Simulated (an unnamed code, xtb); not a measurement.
## Two structures of CI4

We compare a, a singlet given by its coordinates, with b, a singlet given by its coordinates. Both are isolated molecules in the gas phase, relaxed with B3LYP-D3(BJ)/def2-SVP.

a (Å):

```xyz
5

C    -0.6178   -0.4843   -3.4878
I    -2.7394   -0.3395   -2.9567
I    -0.3811   -1.8505   -5.1852
I     0.1349    1.4998   -4.0364
I     0.5142   -1.2466   -1.7728
```

Close contacts (Å): C1–I2 2.19, C1–I3 2.19, C1–I4 2.19, C1–I5 2.19, I2–I3 3.58, I2–I4 3.58, I2–I5 3.58, I3–I4 3.58, I3–I5 3.58, I4–I5 3.58.

b (Å):

| atom | x (Å) | y (Å) | z (Å) |
| --- | --- | --- | --- |
| C | 0.9908 | 0.2408 | 0.9491 |
| I | -1.6252 | -1.9384 | -2.6376 |
| I | 0.0620 | 0.2888 | 2.8338 |
| I | 2.0194 | 1.9821 | 0.3773 |
| I | 0.3100 | -1.1118 | -0.5258 |

Close contacts (Å): C1–I3 2.10, C1–I4 2.10, C1–I5 2.11, I2–I5 2.98, I3–I4 3.57.

Problem. Estimate E(b) − E(a) at the level CCSD(T)/def2-SVP + ΔMP2/def2-TZVPP.

Solution. Calculated at CCSD(T)/def2-SVP + ΔMP2/def2-TZVPP: E(b) − E(a) = +28.9 kcal/mol, so structure a lies lower.

The same difference at several levels:

```csv
level,geometry,E(b) − E(a) (kcal/mol),departure from the last row (kcal/mol),"job, with rough time for the two"
GFN2-xTB,GFN2-xTB,+13.7,−15.2,optimisation
HF/STO-3G,GFN2-xTB,+75.6,+46.8,"single point, 24 s"
r2SCAN-D4/def2-SVP,GFN2-xTB,+19.2,−9.6,"single point, 11 s"
B3LYP-D3(BJ)/def2-SVP,B3LYP-D3(BJ)/def2-SVP,+22.7,−6.1,"optimisation, 3.1 min"
HF/def2-SVP,B3LYP-D3(BJ)/def2-SVP,+41.7,+12.9,part of the CCSD(T) run
MP2/def2-SVP,B3LYP-D3(BJ)/def2-SVP,+33.6,+4.8,part of the CCSD(T) run
CCSD(T)/def2-SVP,B3LYP-D3(BJ)/def2-SVP,+29.0,+0.2,single point
CCSD(T)/def2-SVP + ΔMP2/def2-TZVPP,B3LYP-D3(BJ)/def2-SVP,+28.9,,"single point, 4.9 min"
```

None of the levels shown reverses the order. The largest departure from CCSD(T)/def2-SVP + ΔMP2/def2-TZVPP is that of HF/STO-3G, 46.8 kcal/mol. The last row adds to CCSD(T) the change of the MP2 difference between the two basis sets, here −0.2 kcal/mol.

With harmonic frequencies from B3LYP-D3(BJ)/def2-SVP (ideal gas, rigid rotor, one conformer each, 600 K, 1 atm): on the last row, ΔE + ΔZPE = +28.6 kcal/mol. A mode under 50 cm⁻¹ makes harmonic enthalpies and free energies unreliable, so none is given.

The T1 diagnostic of structure b is large, so the coupled-cluster value is less sure. The correlated steps freeze 17 core orbitals; the filled d shell of I is correlated, in a basis made for valence electrons. Atoms past krypton carry core potentials in the def2 sets, other sets are all-electron and non-relativistic, and no spin–orbit term is included. Programs: unnamed code, xtb 6.7.1; the last row on 2 threads of Intel(R) Xeon(R) Processor @ 2.50GHz (Skylake/Cascade Lake) on a shared host.
